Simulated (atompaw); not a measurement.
**Fr (Z = 87): PAW (atompaw) pseudisation with LDA (PW92), scalar-relativistic reference atom.**

* Element: Fr
* Generator: atompaw 4.2.0.5
* Type: PAW
* Functional: LDA (PW92)
* Relativity: scalar-relativistic
* Frozen core: [Xe] 4f14 5d10
* Valence charge: 9
* Reference configuration: 6s2 6p6 6d0 7s0.75 7p0.25
* Partial waves: 6s (bound): rc 2.05 bohr; 7s (bound): rc 3.00 bohr; 6p (bound): rc 2.45 bohr; 7p (bound): rc 3.00 bohr; 6d (bound, empty): rc 3.00 bohr; 6d channel at 1.45 Ry: rc 3.00 bohr
* Local potential: ultrasoft scheme with l = 3 at 0 Ry, radius 2.55 bohr
* Core correction: smooth core density matched at 2.80 bohr
* Augmentation charge: sinc compensation charge, radius 2.85 bohr; PAW radius 3.00 bohr; waves and projectors: custom polynom vanderbiltortho

All-electron outer shells of the reference configuration (LDA (PW92), scalar-relativistic, ld1.x):

```json
{"shell": "5p", "level (eV)": "-143.96", "outermost node (bohr)": "0.44", "outermost maximum (bohr)": "0.79"}
{"shell": "5d", "level (eV)": "-58.09", "outermost node (bohr)": "0.47", "outermost maximum (bohr)": "0.91"}
{"shell": "6s", "level (eV)": "-29.09", "outermost node (bohr)": "0.88", "outermost maximum (bohr)": "1.58"}
{"shell": "6p", "level (eV)": "-12.72", "outermost node (bohr)": "1.01", "outermost maximum (bohr)": "1.93"}
{"shell": "7s", "level (eV)": "-2.55", "outermost node (bohr)": "2.11", "outermost maximum (bohr)": "4.47"}
{"shell": "7p", "level (eV)": "-0.86", "outermost node (bohr)": "2.79", "outermost maximum (bohr)": "6.92"}
{"shell": "6d", "level (eV)": "-0.55", "outermost node (bohr)": "1.29", "outermost maximum (bohr)": "4.14"}
```

Results:

```
Cutoffs needed                                           : 12 Ry and 18 Ry (the cutoffs (Ry, on a coarse ladder) from which the occupation-weighted sum of valence levels, in a spherical-Bessel basis at the reference potential, stays within 10 and 1 mRy of its value at 400 Ry)
Ghost test                                               : no extra level below or beside the all-electron valence levels (s, p, d, f tested) (spherical-Bessel basis up to 400 Ry, 20 bohr box)
Lowest eigenvalue of the overlap operator                : 0.36 (s channel)
Overlap eigenvalues printed by atompaw (projector basis) : 0.0723, 0.524, 1.02, 32.5, 687, 1.53e+03
Share of each valence orbital outside the PAW sphere     : 6s 3 %, 7s 93 %, 6p 16 %, 7p 98 %, 6d 89 %
```

Generation and tests took about 24 s on one core of a shared server CPU.
